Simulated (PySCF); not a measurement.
All values below come from B3LYP-D3(BJ)/def2-TZVP // B3LYP-D3(BJ)/def2-SVP in PySCF 2.14.0. All species are isolated molecules in the gas phase. One relaxed conformer stands for a flexible species; it need not be the lowest. B3LYP has the VWN-RPA correlation part, as in Gaussian. Delta-SCF ions had no search for a lower state. Excitations are Tamm–Dancoff values on a coarser integration grid. The basis has no diffuse functions, so Rydberg states are missing or too high.

Reference species (SMILES): `C[O][Ge]([F])([F])[F]` (neutral, multiplicity 1).

```
Property                                  Result
--------------------------------------  --------
vertical ionisation energy (Delta-SCF)  11.81 eV
S1–T1 gap (TDA)                          0.45 eV
LUMO                                    -1.63 eV
```

Changed species: `[O](C)[Ge]([F])([O]C)[O]C` (3 of 4 F replaced by OCH3; the reference has 1 of 4 F replaced by OCH3).

Task: What does the change do to the vertical ionisation energy (Delta-SCF), S1–T1 gap (TDA) and LUMO?

Result: the vertical ionisation energy (Delta-SCF) falls by 1.65 eV, to 10.16 eV; the S1–T1 gap (TDA) falls by 0.05 eV, to 0.40 eV; the LUMO rises by 1.13 eV, to -0.50 eV.
